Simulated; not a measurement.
Ligand exchange: C2H4Cl2 + SiH3I → C2H4ClI + SiH3Cl

Species: C2H4Cl2 (1,1-dichloroethane) `CC(Cl)Cl`, singlet; SiH3I `[SiH3]I`, singlet; C2H4ClI `CC(Cl)I`, singlet; SiH3Cl (chlorosilane) `[SiH3]Cl`, singlet. The partners trade Cl for I: C–Cl and Si–I bonds give way to C–I and Si–Cl.

Shapes, held fixed at every level: PBE0-D4/def2-TZVP. Programs: an electronic-structure code. The zero-point and thermal change to 298 K, harmonic and unscaled (PBE0-D4/def2-TZVP), is -0.2 kJ/mol.

Q: Estimate ΔH(298 K) of this reaction.

A: The highest level, CCSD(T)/def2-TZVPP, gives ΔH(298 K) = -24.1 kJ/mol; the levels span -24.1 to -13.5. The column of differences is taken from that level and isn't an error. No measured value is set beside it here. For atoms past krypton def2 sets carry core potentials with scalar relativity. Correlated rows may include outer-core shells of I, which these sets cover unevenly. Core time is wall time times threads, on shared x86 and Arm servers, and rough.

```json
{"level": "HF/def2-TZVPP", "kind": "Hartree–Fock", "ΔH(298 K) (kJ/mol)": "-15.0", "less CCSD(T)/def2-TZVPP": "+9.1", "core time (sum over the molecules)": "–"}
{"level": "PBE-D4/def2-TZVPP", "kind": "GGA", "ΔH(298 K) (kJ/mol)": "-17.0", "less CCSD(T)/def2-TZVPP": "+7.1", "core time (sum over the molecules)": "19 s"}
{"level": "r2SCAN-D4/def2-TZVPP", "kind": "meta-GGA", "ΔH(298 K) (kJ/mol)": "-18.6", "less CCSD(T)/def2-TZVPP": "+5.5", "core time (sum over the molecules)": "38 s"}
{"level": "BHLYP-D4/def2-TZVPP", "kind": "global hybrid", "ΔH(298 K) (kJ/mol)": "-20.3", "less CCSD(T)/def2-TZVPP": "+3.8", "core time (sum over the molecules)": "25 s"}
{"level": "PBE0-D4/def2-TZVPP", "kind": "global hybrid", "ΔH(298 K) (kJ/mol)": "-15.2", "less CCSD(T)/def2-TZVPP": "+8.9", "core time (sum over the molecules)": "21 s"}
{"level": "CCSD(T)/def2-SVP", "kind": "coupled cluster or CI", "ΔH(298 K) (kJ/mol)": "-14.3", "less CCSD(T)/def2-TZVPP": "+9.8", "core time (sum over the molecules)": "24 s"}
{"level": "CCSD/def2-SVP", "kind": "coupled cluster or CI", "ΔH(298 K) (kJ/mol)": "-13.5", "less CCSD(T)/def2-TZVPP": "+10.6", "core time (sum over the molecules)": "–"}
{"level": "CCSD(T)/def2-TZVPP", "kind": "coupled cluster or CI", "ΔH(298 K) (kJ/mol)": "-24.1", "less CCSD(T)/def2-TZVPP": "0.0", "core time (sum over the molecules)": "9.6 min"}
```

Wall-clock times with 5 to 8 atoms in the input: PBE-D4/def2-TZVPP single point (4 runs), 1.1 to 2.9 s each; CCSD(T)/def2-SVP single point (4 runs), 0.91 to 3.7 s each; PBE0-D4/def2-TZVPP single point (4 runs), 1.1 to 3.3 s each; BHLYP-D4/def2-TZVPP single point (4 runs), 1.2 to 3.4 s each; r2SCAN-D4/def2-TZVPP single point (4 runs), 2.7 to 6 s each; CCSD(T)/def2-TZVPP single point (4 runs), 2.6 s to 1.7 min each; PBE0-D4/def2-TZVP vibrational analysis (4 runs), 13 s to 2 min each. They ran on 2 to 4 threads of Arm Neoverse V2 (where recorded). Each time covers all that its run computed. Some hosts were shared with other jobs. The program was a development build.
